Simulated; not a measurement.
Species: Zn2+. Configuration: [Ar] 3d10 (the NIST ground configuration). Calculated with a radial shooting solver on a logarithmic mesh with Libxc functionals: non-relativistic Kohn-Sham, PBEsol, spin-polarised, spherical densities, point nucleus.

Local quantities along the radius. ELF = 1/(1 + alpha^2) is the electron localisation function; alpha = (tau - tau_W)/tau_unif compares the Pauli kinetic energy density with that of the uniform gas (summed over spins).

```
   r/bohr * ELF (the largest magnitude, 1, reaches the edge; | marks zero)
 0.003263 |                                                      *
 0.003739 |                                                      *
 0.004249 |                                                      *
 0.004868 |                                                      *
 0.005578 |                                                      *
 0.006339 |                                                      *
 0.007263 |                                                      *
 0.008321 |                                                      *
 0.009457 |                                                      *
  0.01083 |                                                      *
  0.01241 |                                                      *
  0.01411 |                                                      *
  0.01616 |                                                      *
  0.01837 |                                                      *
  0.02105 |                                                      *
  0.02411 |                                                      *
  0.02741 |                                                     *
   0.0314 |                                                    *
  0.03597 |                                                   *
  0.04088 |                                                *
  0.04684 |                                          *
  0.05366 |                                 *
  0.06099 |                        *
  0.06988 |                 *
  0.07942 |               *
  0.09099 |                *
   0.1042 |                      *
   0.1185 |                              *
   0.1357 |                                     *
   0.1555 |                                          *
   0.1768 |                                           *
   0.2025 |                                          *
   0.2302 |                                    *
   0.2637 |                         *
   0.3021 |              *
   0.3433 |           *
   0.3934 |              *
   0.4507 |                        *
   0.5122 |                                  *
   0.5868 |                                        *
   0.6723 |                                         *
   0.7641 |                                         *
   0.8755 |                                      *
    0.995 |                                 *
     1.14 |                          *
    1.306 |                 *
    1.484 |           *
    1.701 |      *
    1.948 |  *
    2.214 | *
    2.537 |*
    2.907 *
    3.304 *
    3.785 *
    4.302 *
    4.928 *
```

On this mesh the ELF has minima near r = 0.079, 0.34 bohr, which separate the shells, and maxima near 0.18 (0.80), 0.67 (0.77).

Cost: the calculation behind this took 0.21 s (wall time) on one thread (processor not recorded).
